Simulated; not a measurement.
The cluster Cr2C2, relaxed as a triplet with UKS PBE-D4/def2-SVP, starting from the PBE-D4/def2-SVP geometry of the neutral singlet. Force threshold 0.02 eV/Å.

The charge 0 triplet is spin-contaminated (final ⟨S²⟩ up to 2.15, 2.00 for a pure state). At PBE0-D4/def2-TZVP a broken-symmetry singlet of charge 0 lies 0.13 eV below the triplet, each at its own geometry. The structure comes from a short search, and lower isomers may exist.

Start:

Cartesian coordinates in Å:
```
Cr 0.181 0.170 1.219
Cr -1.078 0.599 0.168
C 0.509 -0.949 -0.341
C 0.388 0.180 -1.046
```

```csv
step,energy (eV),largest force component (eV/Å),SCF passes
1,-58887.6739,2.837,98
2,-58887.8012,1.625,69
3,-58887.8773,0.380,65
4,-58887.8887,0.139,62
5,-58887.8906,0.035,62
6,-58887.8908,0.037,56
7,-58887.8910,0.032,60
8,-58887.9023,0.482,78
9,-58887.9574,1.818,71
10,-58888.0973,2.066,67
11 (rejected),-58887.9803,1.282,112
12,-58888.2279,0.793,65
13,-58888.2854,0.545,120
14,-58888.2918,0.597,89
15 (rejected),-58888.2876,0.549,79
16,-58888.3135,0.097,125
17,-58888.3168,0.225,120
18,-58888.3181,0.084,68
19,-58888.3184,0.029,73
20,-58888.3185,0.011,73
```

Force components are those of the run's own axes.

End:

```
atom   x (Å)   y (Å)   z (Å)
 Cr1   0.048   0.006   1.113
 Cr2  -1.107   1.004   0.170
  C3   0.997  -0.915  -0.436
  C4   0.062  -0.095  -0.847
```

Bonds lost: Cr2–C3 (atoms count from 1).

No frequencies were taken in this run, so the end may be a saddle point.

It took 27 s on 4 threads of AMD EPYC 9R45 on a shared host.
